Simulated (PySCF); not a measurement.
NICS in rings of unrelated molecules.

NICS = −σ at a ghost point: NICS(0) at the centroid of the ring atoms, NICS(1) 1 Å to either side along the normal of their mean plane, zz for the tensor component along that normal. Level: GIAO PBE0/pcSseg-1 (PySCF, non-relativistic, gas phase) on the PBE0-D3(BJ)/def2-SVP geometries, one conformer each. Atom numbers follow the mapped SMILES.

Problem. Order these rings by mean NICS(1)zz, lowest (most negative) first (ppm).
A. ring C5–C6–C7–C8–C9–C10 in `[CH3:1][O:2][SiH2:3][O:4][c:5]1[cH:6][cH:7][cH:8][cH:9][cH:10]1`
B. ring C2–C3–C4–C5–C6–C8 in `[O-:1][c:2]1[cH:3][cH:4][cH:5][c:6]([OH:7])[cH:8]1` (charge -1)
C. ring C4–C5–C6–S7–C8 in `[Cl:1][B:2]([Cl:3])[c:4]1[cH:5][cH:6][s:7][cH:8]1`
D. ring C2–C3–C4–C5–C6 in `[O:1]=[C:2]1[CH:3]=[CH:4][CH2:5][CH2:6]1`

Solution. A (-27.4), C (-26.0), B (-15.9), D (-5.2).

```tsv
SMILES	ring	NICS(0)	NICS(1)	NICS(1)zz	HOMA	rms pucker (Å)	ring atoms with four or more neighbours
CO[SiH2]Oc1ccccc1	6-membered carbocycle; formal bonds all aromatic	-9.7	-11.1	-27.4	0.98	0.00	0
ClB(Cl)c1ccsc1	5-membered ring with S; formal bonds all aromatic	-11.4	-11.3	-26.0	0.80	0.00	0
[O-]c1cccc(O)c1	6-membered carbocycle; formal bonds all aromatic	-6.5	-7.3	-15.9	0.64	0.00	0
O=C1C=CCC1	5-membered carbocycle; formal bonds 1 double, 4 single	1.2	-3.3	-5.2	–	0.00	2
```

NICS(0) gives another order. The isotropic NICS(1) gives another order. HOMA uses Krygowski's 1993 parameters; it is left out where a ring has a four-coordinate atom, a triple bond, no multiple bond or a kind of bond without parameters. NICS(1) and NICS(1)zz are means over the two faces.

Timing: 4 timed runs behind this (PBE0/pcSseg-1 NMR shielding; inputs of 11 to 20 atoms) took 9.6 to 37 s of wall time each, on one thread of Intel Xeon 6975P-C or Intel Xeon Platinum 8259CL (where recorded). Some machines were shared, so the times are rough.
